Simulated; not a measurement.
`C[B]([SiH3])[SnH3]` + `CC1=CO1` → `[SnH3][C]1=CO1` + `CB(C)[SiH3]`  (formal exchange of groups at the Sn–B bond)

Computed with an electronic-structure code on PBE0-D4/def2-TZVP structures; ΔE is electronic, products minus reactants. CBS: MP2 limit from def2 TZ/QZ plus the TZ coupled-cluster correction, frozen cores. DFT in def2-TZVPP. Elements past krypton have def2 core potentials. For Sn outer-core shells are correlated without core-valence functions, which leaves a few kJ/mol of doubt a bond.

`C[B]([SiH3])[SnH3]`:

Cartesian coordinates in Å:
```
C -0.373 0.077 -1.769
B -0.046 -0.084 -0.261
Si 0.924 -1.692 0.465
Sn -0.598 1.556 1.197
H -0.425 -0.854 -2.341
H -1.221 0.719 -2.016
H 0.524 0.603 -2.147
H 1.901 -1.337 1.531
H 1.625 -2.507 -0.570
H -0.126 -2.552 1.090
H -1.852 2.566 0.611
H 0.759 2.559 1.492
H -1.093 0.948 2.718
```

`CC1=CO1`:

```xyz
8

C    -0.892    0.414   -0.351
C     0.368   -0.261   -0.016
C     1.607   -0.066    0.484
O     0.723   -1.449   -0.295
H    -0.906    1.438    0.019
H    -1.029    0.410   -1.436
H    -1.717   -0.153    0.085
H     1.846   -0.333    1.510
```

`[SnH3][C]1=CO1`:

```xyz
8

Sn   -0.729    1.062    0.498
C     0.514   -0.619    0.292
C     1.141   -1.366   -0.587
O    -0.005   -1.842   -0.965
H     0.246    2.271    1.198
H    -1.293    1.504   -1.047
H    -2.010    0.641    1.532
H     2.135   -1.650   -0.921
```

`CB(C)[SiH3]`:

Cartesian coordinates in Å:
```
C -0.248 1.571 -0.429
B 0.135 0.129 0.028
C 1.585 -0.197 0.504
Si -1.282 -1.325 -0.048
H -1.070 1.641 -1.144
H -0.611 2.061 0.490
H 0.599 2.169 -0.777
H 1.649 -0.941 1.302
H 2.075 -0.665 -0.366
H 2.185 0.680 0.765
H -1.415 -1.782 -1.466
H -0.979 -2.528 0.778
H -2.623 -0.813 0.362
```

| level | ΔE (eV) |
| --- | --- |
| PBE0-D4 | -0.29 |
| r2SCAN | -0.33 |
| PBE0 | -0.30 |
| CCSD/def2-TZVPP | -0.37 |

(1) What does CCSD(T)/CBS give? (Best estimate.)

Largest T1 diagnostic among the species: 0.029, so the coupled-cluster value is less sure than usual.

## Answers

(1) Computed: -0.40 eV. The listed levels differ from it by 0.11, 0.07, 0.10, 0.03 eV.

In def2-TZVPP, CCSD(T) changes the Hartree–Fock value by −0.12 eV (the triples alone add −0.04 eV) and MP2 changes it by −0.20 eV.

CCSD(T)/CBS has its own doubt, a few kJ/mol and more with outer-core shells, so smaller differences from it don't rank the levels.

Wall times of runs on species here (8 to 13 atoms): PBE0-D4/def2-TZVPP single point (4 runs), 2 to 4.2 s each; PBE0-D4/def2-TZVP relaxation (4 runs), 36 to 91 s each; PBE0-D4/def2-TZVP vibrational analysis (3 runs), 76 s to 2 min each; CCSD(T)/def2-TZVPP single point (4 runs), 45 s to 5.5 min each. They ran on 2 to 4 threads of Arm Neoverse V1 or Arm Neoverse V2. The hosts were shared, so the times are rough. The program was a development build.
